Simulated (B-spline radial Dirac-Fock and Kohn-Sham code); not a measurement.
2s emission of Pu

System: the Pu atom in the configuration [Rn] 5f6 7s2.

The run's input, task.json:

```json
{"items": [{
  "Z": 94,
  "q": 0,
  "cfg": [[1, 0, 2], [2, 0, 2], [2, 1, 6], [3, 0, 2], [3, 1, 6], [3, 2, 10], [4, 0, 2], [4, 1, 6], [4, 2, 10], [4, 3, 14], [5, 0, 2], [5, 1, 6], [5, 2, 10], [5, 3, 6], [6, 0, 2], [6, 1, 6], [7, 0, 2]],
  "A": 244,
  "rrms": 5.8948,
  "do": ["binding", "quiet", "decay"],
  "holes": ["K", "L1", "L2", "L3", "M1", "M2", "M3", "M4", "M5", "N1", "N2", "N3", "N4", "N5", "N6", "N7"]
}]}
```

Launch: `python xray_run.py task.json out`

Method: independent-particle radiative and Coulomb Auger rates from relativistic LDA hole-state orbitals, with Dirac-Fock energies. Computed with a radial finite-basis atomic code.

```tsv
line	multipole	energy (eV)	width (meV)	share (%)	tabulated share (%)
L1-L2	E1	846.8	0.305	0.0111	–
L1-L3	E1	5057.2	169	6.18	6.19
Lβ4 (L1-M2)	E1	17555.7	966	35.2	35.3
Lβ3 (L1-M3)	E1	18539.7	800	29.2	29.0
L1-M4	E2	19139.4	46.8	1.71	1.71
L1-M5	E2	19334.2	69.6	2.54	2.54
Lγ2 (L1-N2)	E1	21721.3	262	9.56	9.62
Lγ3 (L1-N3)	E1	21982.8	251	9.16	9.16
L1-N4	E2	22260.3	7.94	0.290	0.297
L1-N5	E2	22308.1	12.8	0.467	0.477
L1-O2	E1	22826.9	65.7	2.40	2.39
Lγ4 (L1-O3)	E1	22889.3	64.0	2.34	2.31
L1-O4	E2	22995.6	1.49	0.0545	–
L1-O5	E2	23005.0	2.43	0.0887	–
L1-P2	E1	23082.2	11.3	0.413	–
L1-P3	E1	23092.4	10.1	0.367	–
```

The listed lines hold 100.0 % of the radiative rate. The radiative width is 2.74 eV in the length form and 2.76 eV in the velocity form; the two differ because the transition energies are not eigenvalue differences of the potential that gave the orbitals. Tabulated shares: Scofield radiative rates as tabulated in xraylib 4.2.
